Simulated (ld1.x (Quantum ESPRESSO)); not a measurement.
# PBEsol TM dataset for Am, scalar-relativistic all-electron reference.

Input for ld1.x (Quantum ESPRESSO) 7.5:

```
&input
   title='Am', zed=95., rel=1, dft='PBESOL', iswitch=3,
   config='[Rn] 5f7 6d0 7s0 7p0',
   nld=4, rlderiv=2.55, eminld=-7.0, emaxld=5.0, deld=0.02
 /
 &inputp
   pseudotype=2, tm=.true., lloc=1,
   nlcc=.true., new_core_ps=.true.,
   file_pseudopw='Am.UPF', file_wfcaegen='ae.wfc', file_wfcncgen='nc.wfc', file_beta='beta', file_chi='chi'
 /
4
6S  1  0   2.00   0.00  1.45  1.45  0.0
6D  3  2   0.00   0.00  2.35  2.35  0.0
5F  4  3   7.00   0.00  1.30  1.30  0.0
6P  2  1   6.00   0.00  1.65  1.65  0.0
 &test
   configts(1)='5f7 6s2 6p6 6d0 7s0 7p0'
 /
```

Command:

```bash
ld1.x < Am.in > Am.out
```

Resulting log (shortened: banner, matrices, multipoles, cross overlaps and the repeated all-electron block are left out):

```
Program LD1 v.7.5
     --------------------------- All-electron run ----------------------------

     Am
     scalar relativistic calculation

     atomic number is 95.00
     dft =PBESOL   lsd =0 sic =0 latt =0  beta=0.20 tr2=1.0E-14
     Exchange-correlation= PBESOL
                           (   1   4  10   8   0   0   0)
     mesh =1293 r(mesh) =  99.09937 a.u. xmin = -7.00 dx = 0.01250
     1 Ry =  13.60569312 eV, c = 137.03599908

     n l     nl                  e(Ry)          e(Ha)          e(eV)
     1 0     1S 1( 2.00)     -9233.9931     -4616.9965   -125634.8760
     2 0     2S 1( 2.00)     -1748.7090      -874.3545    -23792.3982
     2 1     2P 1( 6.00)     -1434.6066      -717.3033    -19518.8165
     3 0     3S 1( 2.00)      -446.7244      -223.3622     -6077.9954
     3 1     3P 1( 6.00)      -360.2861      -180.1430     -4901.9418
     4 0     4S 1( 2.00)      -116.6027       -58.3013     -1586.4599
     4 1     4P 1( 6.00)       -88.4285       -44.2143     -1203.1311
     3 2     3D 1(10.00)      -289.3631      -144.6815     -3936.9854
     5 0     5S 1( 2.00)       -26.9461       -13.4730      -366.6197
     5 1     5P 1( 6.00)       -18.0915        -9.0457      -246.1472
     4 2     4D 1(10.00)       -61.4838       -30.7419      -836.5293
     6 0     6S 1( 2.00)        -4.7453        -2.3727       -64.5637
     5 2     5D 1(10.00)        -9.1586        -4.5793      -124.6089
     4 3     4F 1(14.00)       -33.3811       -16.6905      -454.1724
     6 1     6P 1( 6.00)        -2.6841        -1.3421       -36.5190
     5 3     5F 1( 7.00)        -1.1812        -0.5906       -16.0704
     6 2     6D 1( 0.00)        -0.9637        -0.4818       -13.1114
     7 0     7S 1( 0.00)        -1.0771        -0.5386       -14.6550
     7 1     7P 1( 0.00)        -0.7067        -0.3533        -9.6145

     final scf error:  2.4E-15 reached in  34 iterations

     Etot =  -60764.973212 Ry,  -30382.486606 Ha, -826749.578149 eV

     Ekin =   72616.106333 Ry,   36308.053167 Ha,  987992.458555 eV
     Encl = -154817.562236 Ry,  -77408.781118 Ha,-2106400.241839 eV
     Eh   =   22422.497520 Ry,   11211.248760 Ha,  305073.620306 eV
     Exc  =    -986.014829 Ry,    -493.007414 Ha,  -13415.415172 eV

     normalization and overlap integrals

     s(1S/1S) =  1.000000  <r> =   0.0130  <r2> =    0.0002  r(max) =   0.0076
     s(2S/2S) =  1.000000  <r> =   0.0545  <r2> =    0.0035  r(max) =   0.0460
     s(2P/2P) =  1.000000  <r> =   0.0513  <r2> =    0.0032  r(max) =   0.0396
     s(3S/3S) =  1.000000  <r> =   0.1408  <r2> =    0.0227  r(max) =   0.1298
     s(3P/3P) =  1.000000  <r> =   0.1459  <r2> =    0.0247  r(max) =   0.1331
     s(4S/4S) =  1.000000  <r> =   0.3039  <r2> =    0.1042  r(max) =   0.2890
     s(4P/4P) =  1.000000  <r> =   0.3289  <r2> =    0.1228  r(max) =   0.3115
     s(3D/3D) =  1.000000  <r> =   0.1329  <r2> =    0.0206  r(max) =   0.1090
     s(5S/5S) =  1.000000  <r> =   0.6256  <r2> =    0.4374  r(max) =   0.5967
     s(5P/5P) =  1.000000  <r> =   0.7066  <r2> =    0.5603  r(max) =   0.6677
     s(4D/4D) =  1.000000  <r> =   0.3406  <r2> =    0.1334  r(max) =   0.3154
     s(6S/6S) =  1.000000  <r> =   1.3847  <r2> =    2.1429  r(max) =   1.2632
     s(5D/5D) =  1.000000  <r> =   0.8246  <r2> =    0.7724  r(max) =   0.7472
     s(4F/4F) =  1.000000  <r> =   0.3339  <r2> =    0.1300  r(max) =   0.2715
     s(6P/6P) =  1.000000  <r> =   1.7296  <r2> =    3.3655  r(max) =   1.5237
     s(5F/5F) =  1.000000  <r> =   1.3221  <r2> =    2.1754  r(max) =   0.9595
     s(6D/6D) =  1.000000  <r> =   2.7363  <r2> =    8.6219  r(max) =   2.2169
     s(7S/7S) =  1.000000  <r> =   3.4298  <r2> =   13.1090  r(max) =   3.0683
     s(7P/7P) =  1.000000  <r> =   4.4644  <r2> =   22.2116  r(max) =   4.0395

     ------------------------ End of All-electron run ------------------------

     --------------------- Generating NC pseudopotential ---------------------

      Generating local pot.: lloc=1, matching radius rcloc =   1.6500

      Computing core charge for nlcc:

       r > 0.98 : true rho core
      Core charge pseudized with two Bessel functions
      Integrated core pseudo-charge :  30.16

      Wfc   6S  rcut= 1.449  Using Troullier-Martins method

      Wfc   6D  rcut= 2.331  Using Troullier-Martins method

      Wfc   5F  rcut= 1.311  Using Troullier-Martins method

     ------------------- End of pseudopotential generation -------------------

     Computing logarithmic derivative in   2.55971

       Warning: n=3, l=1 expected 1 nodes, found 0
       Setting wfc to zero for this iteration
       (This warning will only be printed once per wavefunction)

     Computing logarithmic derivative in   2.55971
     Computing the partial wave expansion
     R is outside the sphere for l=    0 j= 0.00
       no projector for channel:   1
     R is outside the sphere for l=    2 j= 0.00
     R is outside the sphere for l=    3 j= 0.00

     ---------------------- Testing the pseudopotential ----------------------

     Am
     scalar relativistic calculation

     atomic number is 95.00   valence charge is 17.00
     dft =PBESOL   lsd =0 sic =0 latt =0  beta=0.20 tr2=1.0E-14
     mesh =1293 r(mesh) =  99.09937 xmin = -7.00 dx = 0.01250

     n l     nl             e AE (Ry)        e PS (Ry)    De AE-PS (Ry)
     4 3     5F   1( 7.00)       -1.18116       -1.18111       -0.00005
     1 0     6S   1( 2.00)       -4.74534       -4.74539        0.00004
     2 1     6P   1( 6.00)       -2.68410       -2.68412        0.00002
     3 2     6D   1( 0.00)       -0.96367       -0.96367       -0.00000
     2 0     7S   1( 0.00)       -1.07712       -1.08451        0.00739  !
     3 1     7P   1( 0.00)       -0.70665       -0.70665        0.00000

     eps = 9.7E-15  iter =  6

     Etot =  -60764.973212 Ry,  -30382.486606 Ha, -826749.578149 eV
     Etotps =  -261.704987 Ry,    -130.852494 Ha,   -3560.677743 eV

     Ekin =     109.822287 Ry,      54.911143 Ha,    1494.208332 eV
     Encl =    -307.800105 Ry,    -153.900052 Ha,   -4187.833771 eV
     Ehrt =     134.839406 Ry,      67.419703 Ha,    1834.583584 eV
     Ecxc =    -121.540942 Ry,     -60.770471 Ha,   -1653.648758 eV
     (Ecc =     -96.470062 Ry,     -48.235031 Ha,   -1312.542065 eV)
     Epseu=     -77.025633 Ry,     -38.512817 Ha,   -1047.987129 eV

     ---------------------- End of pseudopotential test ----------------------
```

Generation and configuration tests took about 7.2 s on one core of a shared server CPU.

Transferability test of the new file with ld1.x, input:

```
&input
   title='Am', zed=95., rel=1, dft='PBESOL', iswitch=2,
   config='[Rn] 5f7 6d0 7s0 7p0'
 /
 &test
   file_pseudo='Am.UPF', nconf=8,
   configts(1)='5f7 6s2 6p6 6d0 7s0 7p0',
   configts(2)='5f7 6s2 6p6 6d0 7s2 7p0',
   configts(3)='5f7 6s2 6p6 6d0 7s1 7p0',
   configts(4)='5f6 6s2 6p6 6d0 7s0 7p0',
   configts(5)='5f7 6s2 6p6 6d0 7s0 7p2',
   configts(6)='5f7 6s2 6p5 6d0 7s2 7p0',
   configts(7)='5f7 6s2 6p6 6d1 7s0 7p0',
   configts(8)='5f7 6s2 6p6 6d0 7s1 7p1'
 /
```

```bash
ld1.x < Am.test.in > Am.test.out
```

Pseudopotential blocks of its output, shortened (energy terms left out; the distinct warnings before each block abridged to one line each):

```
     Warning: n=3, l=1 expected 1 nodes, found 0
     ---------------------- Testing the pseudopotential ----------------------

     n l     nl             e AE (Ry)        e PS (Ry)    De AE-PS (Ry)
     4 3     5F   1( 7.00)       -1.18116       -1.18111       -0.00005
     1 0     6S   1( 2.00)       -4.74534       -4.74539        0.00004
     2 1     6P   1( 6.00)       -2.68410       -2.68412        0.00002
     3 2     6D   1( 0.00)       -0.96367       -0.96367       -0.00000
     2 0     7S   1( 0.00)       -1.07712       -1.08451        0.00739  !
     3 1     7P   1( 0.00)       -0.70665       -0.70665        0.00000

     eps = 1.8E-15  iter =  9

     Etot =  -60764.973212 Ry,  -30382.486606 Ha, -826749.578151 eV
     Etotps =  -261.704988 Ry,    -130.852494 Ha,   -3560.677760 eV

     ---------------------- End of pseudopotential test ----------------------

          ---------------------- Testing the pseudopotential ----------------------

     n l     nl             e AE (Ry)        e PS (Ry)    De AE-PS (Ry)
     4 3     5F   1( 7.00)       -0.18779       -0.18250       -0.00529  !
     1 0     6S   1( 2.00)       -3.74067       -3.73489       -0.00578  !
     2 1     6P   1( 6.00)       -1.68290       -1.67740       -0.00550  !
     3 2     6D   1( 0.00)       -0.08813       -0.08492       -0.00321
     2 0     7S   1( 2.00)       -0.28724       -0.28871        0.00147
     3 1     7P   1( 0.00)       -0.06670       -0.06670        0.00000

     eps = 1.6E-15  iter = 17

     Etot =  -60766.312224 Ry,  -30383.156112 Ha, -826767.796329 eV
     Etotps =  -263.053060 Ry,    -131.526530 Ha,   -3579.019209 eV
     dEtot_ae =      -1.339011 Ry
     dEtot_ps =      -1.348072 Ry,   Delta E=       0.009060 Ry

     ---------------------- End of pseudopotential test ----------------------

          ---------------------- Testing the pseudopotential ----------------------

     n l     nl             e AE (Ry)        e PS (Ry)    De AE-PS (Ry)
     4 3     5F   1( 7.00)       -0.64985       -0.64648       -0.00337
     1 0     6S   1( 2.00)       -4.20733       -4.20385       -0.00349
     2 1     6P   1( 6.00)       -2.14974       -2.14653       -0.00321
     3 2     6D   1( 0.00)       -0.49607       -0.49390       -0.00217
     2 0     7S   1( 1.00)       -0.66410       -0.66788        0.00378
     3 1     7P   1( 0.00)       -0.36893       -0.36893        0.00000

     eps = 5.9E-15  iter = 15

     Etot =  -60765.840520 Ry,  -30382.920260 Ha, -826761.378470 eV
     Etotps =  -262.578392 Ry,    -131.289196 Ha,   -3572.561026 eV
     dEtot_ae =      -0.867307 Ry
     dEtot_ps =      -0.873404 Ry,   Delta E=       0.006096 Ry

     ---------------------- End of pseudopotential test ----------------------

          ---------------------- Testing the pseudopotential ----------------------

     n l     nl             e AE (Ry)        e PS (Ry)    De AE-PS (Ry)
     4 3     5F   1( 6.00)       -2.17426       -2.18404        0.00979  !
     1 0     6S   1( 2.00)       -5.72091       -5.72273        0.00181
     2 1     6P   1( 6.00)       -3.58427       -3.58224       -0.00203
     3 2     6D   1( 0.00)       -1.68428       -1.68064       -0.00364
     2 0     7S   1( 0.00)       -1.67443       -1.68791        0.01348  !
     3 1     7P   1( 0.00)       -1.19788       -1.19788        0.00000

     eps = 3.5E-15  iter =  9

     Etot =  -60763.303557 Ry,  -30381.651778 Ha, -826726.861332 eV
     Etotps =  -260.034181 Ry,    -130.017091 Ha,   -3537.945270 eV
     dEtot_ae =       1.669655 Ry
     dEtot_ps =       1.670807 Ry,   Delta E=      -0.001152 Ry

     ---------------------- End of pseudopotential test ----------------------

          BEWARE! Errors in PS-KS equations
     ---------------------- Testing the pseudopotential ----------------------

     n l     nl             e AE (Ry)        e PS (Ry)    De AE-PS (Ry)
     4 3     5F   1( 7.00)       -0.41028       -1.18111        0.77083  !
     1 0     6S   1( 2.00)       -3.97084       -4.74539        0.77454  !
     2 1     6P   1( 6.00)       -1.91118       -2.68412        0.77293  !
     3 2     6D   1( 0.00)       -0.24803       -0.32244        0.07441  !
     2 0     7S   1( 0.00)       -0.41601       -0.44265        0.02664  !
     3 1     7P   1( 2.00)       -0.16442       -0.16442        0.00000

     eps = 8.3E-15  iter = 26

     Etot =  -60765.840581 Ry,  -30382.920290 Ha, -826761.379304 eV
     Etotps =  -262.033826 Ry,    -131.016913 Ha,   -3565.151824 eV
     dEtot_ae =      -0.867369 Ry
     dEtot_ps =      -0.328838 Ry,   Delta E=      -0.538531 Ry

     ---------------------- End of pseudopotential test ----------------------

          ---------------------- Testing the pseudopotential ----------------------

     n l     nl             e AE (Ry)        e PS (Ry)    De AE-PS (Ry)
     4 3     5F   1( 7.00)       -0.91925       -0.90824       -0.01101  !
     1 0     6S   1( 2.00)       -4.48330       -4.47663       -0.00667  !
     2 1     6P   1( 5.00)       -2.39007       -2.38546       -0.00461
     3 2     6D   1( 0.00)       -0.63956       -0.63626       -0.00330
     2 0     7S   1( 2.00)       -0.76533       -0.76893        0.00359
     3 1     7P   1( 0.00)       -0.42749       -0.42749        0.00000

     eps = 8.2E-15  iter = 13

     Etot =  -60764.288980 Ry,  -30382.144490 Ha, -826740.268695 eV
     Etotps =  -261.031190 Ry,    -130.515595 Ha,   -3551.510271 eV
     dEtot_ae =       0.684232 Ry
     dEtot_ps =       0.673798 Ry,   Delta E=       0.010434 Ry

     ---------------------- End of pseudopotential test ----------------------

          ---------------------- Testing the pseudopotential ----------------------

     n l     nl             e AE (Ry)        e PS (Ry)    De AE-PS (Ry)
     4 3     5F   1( 7.00)       -0.57221       -0.57485        0.00265
     1 0     6S   1( 2.00)       -4.12459       -4.12486        0.00027
     2 1     6P   1( 6.00)       -2.07271       -2.07174       -0.00097
     3 2     6D   1( 1.00)       -0.44391       -0.44312       -0.00079
     2 0     7S   1( 0.00)       -0.62167       -0.62689        0.00522  !
     3 1     7P   1( 0.00)       -0.34154       -0.34154        0.00000

     eps = 1.5E-15  iter =  7

     Etot =  -60765.667656 Ry,  -30382.833828 Ha, -826759.026535 eV
     Etotps =  -262.399358 Ry,    -131.199679 Ha,   -3570.125143 eV
     dEtot_ae =      -0.694443 Ry
     dEtot_ps =      -0.694370 Ry,   Delta E=      -0.000074 Ry

     ---------------------- End of pseudopotential test ----------------------

          BEWARE! Errors in PS-KS equations
     ---------------------- Testing the pseudopotential ----------------------

     n l     nl             e AE (Ry)        e PS (Ry)    De AE-PS (Ry)
     4 3     5F   1( 7.00)       -0.30512       -0.98279        0.67768  !
     1 0     6S   1( 2.00)       -3.86175       -4.54644        0.68469  !
     2 1     6P   1( 6.00)       -1.80352       -2.48611        0.68259  !
     3 2     6D   1( 0.00)       -0.17409       -0.22631        0.05223  !
     2 0     7S   1( 1.00)       -0.35885       -0.03584       -0.32300  !
     3 1     7P   1( 1.00)       -0.12280       -0.12280        0.00000

     eps = 7.1E-15  iter = 66

     Etot =  -60766.084107 Ry,  -30383.042053 Ha, -826764.692641 eV
     Etotps =  -261.910258 Ry,    -130.955129 Ha,   -3563.470600 eV
     dEtot_ae =      -1.110895 Ry
     dEtot_ps =      -0.205270 Ry,   Delta E=      -0.905625 Ry

     ---------------------- End of pseudopotential test ----------------------
```
